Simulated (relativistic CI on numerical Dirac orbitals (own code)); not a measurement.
## Radial parameters of Bk XL

Calculated at this level of theory: Dirac-Coulomb-Breit CI, separate exchange-only KLI orbitals for each configuration, QED by a radiative potential, unscaled Slater integrals (own radial code, finite nucleus).

Slater integrals F^k, G^k are unscaled and averaged over j, outside the closed core [Ar] 3d10; ζ comes from projecting the Hamiltonian with its Breit term on Σ l·s of the shell.

- 4s2 4p6 4d10 4f12: F^2(4f,4f) = 348220, F^4(4f,4f) = 226990, F^6(4f,4f) = 166000, ζ(4f) = 37825 cm⁻¹; <r>(4f) = 0.3012, <r^2>(4f) = 0.104 (bohr units).
- 4s2 4p6 4d9 4f13: ζ(4d) = 194670, F^2(4d,4f) = 315700, F^4(4d,4f) = 205060, G^1(4d,4f) = 331020, G^3(4d,4f) = 225420, G^5(4d,4f) = 164740, ζ(4f) = 37584 cm⁻¹; <r>(4d) = 0.3173, <r^2>(4d) = 0.1154, <r>(4f) = 0.3015, <r^2>(4f) = 0.1042 (bohr units).
- 4s2 4p6 4d10 4f11 5s: F^2(4f,4f) = 350710, F^4(4f,4f) = 228720, F^6(4f,4f) = 167290, ζ(4f) = 38424, G^3(4f,5s) = 49194 cm⁻¹; <r>(4f) = 0.2994, <r^2>(4f) = 0.1027, <r>(5s) = 0.5347, <r^2>(5s) = 0.319 (bohr units).

Averages of the first 10 configurations, taken without configuration mixing, which lowers the lowest level and can move excited configurations by several eV; other configurations of the list can lie among them:

| Configuration | Parity | States | Average energy above the lowest level (eV) |
| --- | --- | --- | --- |
| 4s2 4p6 4d10 4f12 | even | 91 | 17.8 |
| 4s2 4p6 4d9 4f13 | odd | 140 | 430.4 |
| 4s2 4p6 4d10 4f11 5s | odd | 728 | 286.9 |
| 4s2 4p6 4d8 4f14 | even | 45 | 846.3 |
| 4s2 4p6 4d10 4f10 5s2 | even | 1001 | 570.5 |
| 4s2 4p6 4d10 4f11 5p | even | 2184 | 443.7 |
| 4s2 4p5 4d10 4f13 | even | 84 | 867.9 |
| 4s2 4p6 4d10 4f10 5s 5p | odd | 12012 | 723.3 |
| 4s2 4p6 4d9 4f12 5s | even | 1820 | 696.5 |
| 4s 4p6 4d10 4f13 | odd | 28 | 1271.9 |

Cost: the run behind this took 2.6 s on one thread (processor not recorded).
